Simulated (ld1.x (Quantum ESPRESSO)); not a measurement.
PBE RRKJ dataset for C, fully relativistic all-electron reference.

- Element: carbon
- Generator: ld1.x (Quantum ESPRESSO) 7.5
- Type: norm-conserving RRKJ (Kleinman–Bylander form)
- Functional: PBE
- Relativity: fully relativistic
- Frozen core: [He]
- Valence charge: 4
- Reference configuration: 2s2 2p1.5 (charge +0.5)
- Partial waves: 2s (bound): rc 0.75 bohr; 2p (bound): rc 2.10 bohr
- Local potential: the p channel
- Core correction: Bessel-smoothed model core, default radius (core density twice the valence density)
- rho0: 0.01

Open shells are filled in proportion to 2j + 1 (rel_dist='average').

All-electron outer shells of the reference configuration (PBE, scalar-relativistic, ld1.x):

```tsv
shell	level (eV)	outermost node (bohr)	outermost maximum (bohr)
2s	-19.38	0.38	1.20
2p	-10.72	–	1.16
```

Q: Is a potential produced?

A: No. ld1.x (Quantum ESPRESSO) 7.5 stopped with "compute_chi: n is too large": the Bessel-function wave could not be built (negative determinant in compute_phi), and the routine for χ then failed on it.

Timing: the run behind this lasted 0.05 s of wall time on one thread (processor not recorded).
